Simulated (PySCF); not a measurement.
Predicted microwave data (PBE0/pcSseg-1 in PySCF (dipole) on a GFN2-xTB geometry, gas phase) for one isomer of C3H7FO3Si2:

- Rotational constants: A = 1507, B = 1231, C = 917.6 MHz
- Dipole components: |μa| = 0.89 D, |μb| = 1.61 D, |μc| = 1.35 D
- Inertial defect: -195.34 u·Å²
- κ: 0.06

**Question.** Which candidate fits, each taken in the one conformer that was computed?
A. `[O:1]=[C:2]([OH:3])[C@@H:4]1[SiH2:5][O:6][SiH2:7][C@H:8]1[F:9]` with O1–C2–O3–H 0°, O1–C2–C4–Si5 87°, C2–C4–Si5–O6 -82°, C4–Si5–O6–Si7 -15°, Si5–O6–Si7–C8 -4°, O6–Si7–C8–F9 -89°
B. `[O:1]=[C:2]([OH:3])[C@@H:4]1[SiH2:5][O:6][SiH2:7][C@@H:8]1[F:9]` with O1–C2–O3–H 2°, O1–C2–C4–Si5 75°, C2–C4–Si5–O6 -82°, C4–Si5–O6–Si7 -9°, Si5–O6–Si7–C8 -11°, O6–Si7–C8–F9 157°
C. `[O:1]=[CH:2][O:3][C@@H:4]1[CH2:5][Si@H:6]([F:7])[O:8][SiH2:9]1` with O1–C2–O3–C4 -1°, C2–O3–C4–C5 143°, O3–C4–C5–Si6 -161°, C4–C5–Si6–F7 138°, C5–Si6–O8–Si9 -1°, Si6–O8–Si9–C4 -17°

**Answer.** B. It is O=C(O)[C@@H]1[SiH2]O[SiH2][C@@H]1F, an asymmetric top, point group C1. The candidates at the same level (rigid rotor, commonest isotopes):

```csv
SMILES,A (MHz),B (MHz),C (MHz),μa (D),μb (D),μc (D),Δ (u·Å²),point group,rotor
O=CO[C@@H]1C[Si@H](F)O[SiH2]1,2727,777.1,662.2,2.32,2.79,1.10,-72.44,C1,asymmetric top
O=C(O)[C@@H]1[SiH2]O[SiH2][C@H]1F,1632,1024,978.3,1.99,0.02,0.50,-286.56,C1,asymmetric top
O=C(O)[C@@H]1[SiH2]O[SiH2][C@@H]1F,1507,1231,917.6,0.89,1.61,1.35,-195.34,C1,asymmetric top
```

`O=C(O)[C@@H]1[SiH2]O[SiH2][C@H]1F` has B 17 % too low; `O=CO[C@@H]1C[Si@H](F)O[SiH2]1` has A 81 % too high. No structure here is proved a minimum.

Timing: 3 timed runs behind this (PBE0/pcSseg-1 NMR shielding; inputs of 16 atoms) took 41 to 52 s of wall time each, on one thread of Arm Neoverse V1. The hosts were shared with other jobs.
